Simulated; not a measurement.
Species: Sg+. Configuration: [Rn] 5f14 6d3 7s2.

Calculated with a radial shooting solver on a logarithmic mesh with Libxc functionals: scalar-relativistic Kohn-Sham, r2SCAN, spin-polarised, spherical densities, finite nucleus; open shells are filled with parallel spins first (spin-orbit coupling, left out, can overturn this in heavy ions); meta-GGA in the generalised Kohn-Sham scheme; Fermi nuclear charge, rms radius 5.97 fm (estimated from 0.836 A^(1/3) + 0.57 fm).

Energy parts (eV):
| part | energy |
|---|---|
| total | -1100951.47 |
| kinetic | 1394894.57 |
| electron-nucleus | -2877549.36 |
| Hartree | 398405.53 |
| exchange-correlation | -16702.20 |

Orbitals (lengths in bohr, moments of r in powers of bohr; r(max) is where P^2 peaks):
| orbital | occ. | eigenvalue (eV) | <1/r> | <r^2> | <r^4> | r(max) |
|---|---|---|---|---|---|---|
| 1s down | 1 | -165879.5 | 163.2 | 0.0001702 | 8.802e-08 | 0.006074 |
| 1s up | 1 | -165879.5 | 163.2 | 0.0001702 | 8.802e-08 | 0.006074 |
| 2s up | 1 | -32929.79 | 38.59 | 0.002492 | 0.00001112 | 0.03812 |
| 2s down | 1 | -32929.69 | 38.59 | 0.002492 | 0.00001112 | 0.03812 |
| 2p up | 3 | -25665.25 | 29.10 | 0.002455 | 0.00001217 | 0.03432 |
| 2p down | 3 | -25665.16 | 29.10 | 0.002455 | 0.00001217 | 0.03432 |
| 3s up | 1 | -8705.879 | 13.95 | 0.01607 | 0.0003922 | 0.1093 |
| 3s down | 1 | -8705.877 | 13.95 | 0.01607 | 0.0003922 | 0.1093 |
| 3p up | 3 | -6745.071 | 11.36 | 0.01853 | 0.0005381 | 0.1160 |
| 3p down | 3 | -6745.066 | 11.36 | 0.01853 | 0.0005381 | 0.1160 |
| 3d up | 5 | -5407.155 | 10.31 | 0.01570 | 0.0004281 | 0.09582 |
| 3d down | 5 | -5407.106 | 10.31 | 0.01570 | 0.0004281 | 0.09582 |
| 4s up | 1 | -2417.760 | 6.107 | 0.07220 | 0.007422 | 0.2424 |
| 4s down | 1 | -2417.703 | 6.107 | 0.07220 | 0.007422 | 0.2424 |
| 4p up | 3 | -1780.187 | 5.123 | 0.08851 | 0.01133 | 0.2664 |
| 4p down | 3 | -1780.149 | 5.123 | 0.08851 | 0.01133 | 0.2664 |
| 4d up | 5 | -1267.914 | 4.600 | 0.09558 | 0.01386 | 0.2690 |
| 4d down | 5 | -1267.858 | 4.600 | 0.09557 | 0.01386 | 0.2690 |
| 4f up | 7 | -771.2973 | 4.249 | 0.08824 | 0.01326 | 0.2286 |
| 4f down | 7 | -771.2401 | 4.249 | 0.08823 | 0.01326 | 0.2286 |
| 5s up | 1 | -594.2271 | 2.846 | 0.2880 | 0.1153 | 0.4887 |
| 5s down | 1 | -594.0397 | 2.846 | 0.2881 | 0.1153 | 0.4887 |
| 5p up | 3 | -387.4443 | 2.381 | 0.3777 | 0.2017 | 0.5521 |
| 5p down | 3 | -387.3030 | 2.380 | 0.3779 | 0.2018 | 0.5522 |
| 5d up | 5 | -206.1571 | 2.020 | 0.4971 | 0.3674 | 0.6103 |
| 5d down | 5 | -206.0531 | 2.019 | 0.4969 | 0.3666 | 0.6104 |
| 6s up | 1 | -101.6848 | 1.238 | 1.321 | 2.497 | 1.002 |
| 6s down | 1 | -100.9797 | 1.248 | 1.301 | 2.407 | 0.9994 |
| 6p up | 3 | -51.2523 | 0.9449 | 2.127 | 6.759 | 1.222 |
| 6p down | 3 | -49.4796 | 0.9600 | 2.071 | 6.418 | 1.212 |
| 5f up | 7 | -39.6309 | 1.520 | 0.8865 | 1.476 | 0.7022 |
| 5f down | 7 | -39.2752 | 1.528 | 0.8694 | 1.394 | 0.7018 |
| 7s up | 1 | -15.1332 | 0.4631 | 8.378 | 103.5 | 2.424 |
| 7s down | 1 | -13.3280 | 0.4342 | 9.339 | 130.6 | 2.513 |
| 6d up | 3 | -12.8617 | 0.6014 | 5.225 | 47.18 | 1.698 |
| 6d down | 0 | -10.3951 | 0.5913 | 5.631 | 57.80 | 1.685 |

The highest occupied level is 6d up at -12.862 eV. Spin moment in Bohr magnetons: 3.

The run behind this took 0.43 s of wall time on one thread (processor not recorded).
